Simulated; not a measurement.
Results of a calculation; reference values are marked as such.
Species: the curium ion Cm+. Configuration: [Xe] 4f14 5d10 5f7 6p6 7s2 6d2 (not the ground configuration). Code: a radial shooting solver on a logarithmic mesh with Libxc functionals. Model: Dirac Kohn-Sham, PBEsol, spin-unpolarised, spherical densities, point nucleus; open shells are shared between the two j in proportion to 2j + 1.

Normalised radial functions P(r) = r R(r) (large component), r in bohr:

r	6s1/2	6p1/2
0.0008483	0.0727	0.0128
0.001168	0.0877	0.0169
0.001609	0.1040	0.0225
0.002216	0.1206	0.0303
0.003051	0.1350	0.0412
0.004202	0.1433	0.0564
0.005786	0.1396	0.0773
0.007968	0.1158	0.1048
0.01097	0.0642	0.1381
0.01511	-0.0180	0.1718
0.02081	-0.1187	0.1926
0.02866	-0.1999	0.1762
0.03947	-0.1974	0.0940
0.05435	-0.0576	-0.0602
0.07485	0.1759	-0.2237
0.1039	0.2980	-0.2454
0.1431	0.0781	-0.0089
0.1971	-0.3255	0.3149
0.2714	-0.3360	0.2914
0.3737	0.2364	-0.2000
0.5146	0.5947	-0.5432
0.7087	0.0299	-0.1275
0.976	-0.8391	0.6658
1.344	-1.0277	0.9925
1.851	-0.5960	0.7036
2.549	-0.1832	0.2823
3.51	-0.0280	0.0624
4.834	-0.0018	0.0066
6.657	0.0000	0.0003
9.168	0.0000	0.0000
12.63	0.0000	0.0000

6s1/2 (empty): eigenvalue -69.786 eV, 5 radial nodes at r = 0.0142, 0.0591, 0.152, 0.334, 0.716 bohr, <r> = 1.32 bohr, 90 % of the charge inside 1.87 bohr. 6p1/2: eigenvalue -48.421 eV, 4 radial nodes at r = 0.0486, 0.144, 0.334, 0.747 bohr, <r> = 1.46 bohr, 90 % of the charge inside 2.09 bohr.

Cost: the calculation behind this took 0.25 s (wall time) on one thread of Arm Neoverse V2. The host was shared with other jobs, which can slow a run.
